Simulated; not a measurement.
Ge(vinyl)3(tBu) (C10H18Ge), relaxed as a singlet with RKS PBE-D4/def2-SVP, starting from the GFN2-xTB geometry. Force threshold 0.03 eV/Å.

Start:

```xyz
29

Ge   -0.547   -0.033   -0.154
C    -0.825    0.226   -2.091
C    -0.693   -0.725   -3.000
H    -1.088    1.227   -2.411
H    -0.436   -1.735   -2.721
H    -0.841   -0.547   -4.056
C    -0.785   -1.931    0.335
C    -1.744   -2.696   -0.156
H    -0.093   -2.355    1.052
H    -2.455   -2.313   -0.871
H    -1.867   -3.733    0.126
C    -1.892    1.078    0.770
C    -2.629    0.665    1.786
H    -2.010    2.093    0.412
H    -2.545   -0.341    2.166
H    -3.354    1.299    2.278
C     1.327    0.588    0.365
C     1.505    2.044   -0.047
C     2.352   -0.279   -0.355
C     1.500    0.457    1.872
H     2.503    2.397    0.215
H     1.375    2.156   -1.122
H     0.777    2.677    0.459
H     2.232   -0.195   -1.434
H     2.233   -1.325   -0.079
H     3.366    0.030   -0.097
H     1.384   -0.580    2.186
H     0.756    1.057    2.396
H     2.491    0.795    2.176
```

Problem. Estimate the energy that the relaxation releases and the steps that it takes.

Solution. 0.26 eV, in 11 steps; 20 s on 4 threads of AMD EPYC 9R45 on a shared host. The force fell under the threshold at step 7, but the optimiser went on. No frequencies were taken in this run, so the end may be a saddle point.

Problem. Does the start keep its bonding?

Solution. By distances, no bond broke or formed. The bond that changes most is Ge1–C17, from 2.04 to 2.01 Å (atoms count from 1).

Problem. Predict the relaxed structure.

Solution. 
```xyz
29

Ge   -0.5372    0.0026   -0.1170
C    -0.8279    0.2415   -2.0409
C    -0.6643   -0.7299   -2.9598
H    -1.1249    1.2498   -2.3864
H    -0.3766   -1.7576   -2.6762
H    -0.8151   -0.5473   -4.0392
C    -0.7757   -1.8787    0.3784
C    -1.7144   -2.6845   -0.1549
H    -0.1126   -2.2929    1.1608
H    -2.4090   -2.3328   -0.9379
H    -1.8363   -3.7352    0.1649
C    -1.8308    1.1019    0.8631
C    -2.7404    0.6006    1.7193
H    -1.8025    2.1962    0.7019
H    -2.8168   -0.4836    1.9117
H    -3.4547    1.2460    2.2625
C     1.3275    0.5928    0.3494
C     1.5046    2.0531   -0.0943
C     2.3194   -0.3122   -0.3950
C     1.5152    0.4712    1.8683
H     2.5325    2.4097    0.1437
H     1.3594    2.1734   -1.1879
H     0.7956    2.7344    0.4207
H     2.1797   -0.2579   -1.4945
H     2.2159   -1.3764   -0.0967
H     3.3674   -0.0071   -0.1746
H     1.4015   -0.5753    2.2208
H     0.7848    1.0925    2.4268
H     2.5358    0.8058    2.1630
```
Bond lengths: 6 × C–C 1.35 to 1.54 Å; 4 × C–Ge 1.96 to 2.01 Å; 18 × C–H 1.10 to 1.11 Å.
